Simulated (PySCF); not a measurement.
**Distorted geometries of [Ra(mal)]+**

[Ra(mal)]+ (singlet). PySCF 2.14.0, RKS BP86, Ra CRENBL with ECP78, O def2-SVP, C def2-SVP, H def2-SVP; non-relativistic Hamiltonian with scalar-relativistic core potentials where named; density fitting; no spin-orbit coupling. Relaxed geometry:

```xyz
9

Ra    0.0000    0.0000   -0.4174
O     1.4649    0.0000    1.6044
O    -1.4649    0.0000    1.6044
C     1.2545    0.0000    2.8727
C    -1.2545    0.0000    2.8727
C     0.0000    0.0000    3.5206
H     2.1612    0.0000    3.5232
H    -2.1612    0.0000    3.5232
H     0.0000    0.0000    4.6208
```

Problem. Order these distorted geometries by energy above the relaxed one, lowest first.
A.
```xyz
9

Ra    0.1649   -0.1853   -0.1639
O     1.2067    0.0699    1.6880
O    -1.6286   -0.0180    1.7010
C     1.3629    0.0314    3.1956
C    -1.2811    0.1446    2.6769
C    -0.0355   -0.0211    3.3477
H     2.2306    0.2248    3.3553
H    -2.2155   -0.2413    3.4660
H     0.1957   -0.0049    4.4581
```
B.
```xyz
9

Ra   -0.0311   -0.0349   -0.4465
O     1.4139    0.0240    1.6016
O    -1.2987   -0.0169    1.6296
C     1.1899    0.0619    2.9227
C    -1.2343   -0.0923    2.8927
C    -0.0437   -0.0162    3.5050
H     2.0979    0.0011    3.4719
H    -2.1543   -0.0314    3.5129
H     0.0605    0.1047    4.6347
```
C.
```xyz
9

Ra    0.0227    0.1039   -0.3495
O     1.4504   -0.1944    1.4376
O    -1.5166    0.0644    1.4006
C     1.0621    0.0224    3.0769
C    -1.1074    0.1934    2.8753
C     0.0830    0.0622    3.5355
H     2.0524   -0.1192    3.5200
H    -2.0836   -0.1102    3.3560
H     0.0370   -0.0225    4.8722
```

Solution. B (0.58 eV), C (8.40 eV), A (8.46 eV).

Problem. Which forces (eV/Å) act in the one that lies 8.46 eV up?

Solution. 
```
Ra   -1.01  -0.50  -4.07
O     4.71   0.41   3.16
O    -7.30  -2.23 -26.16
C   -15.93  -1.74 -11.46
C     3.70  -0.57  26.57
C     6.03   0.72   7.47
H    11.51   2.06   3.75
H     1.68   1.89   0.05
H    -3.39  -0.04   0.68
```
Forces carry noise of the integration grid, about 0.01 to 0.03 eV/Å.

Timing: 4 timed runs behind this (inputs of 9 atoms) took 5.1 to 40 s of wall time each, on 2 threads of Arm Neoverse V2. The hosts were shared with other jobs.
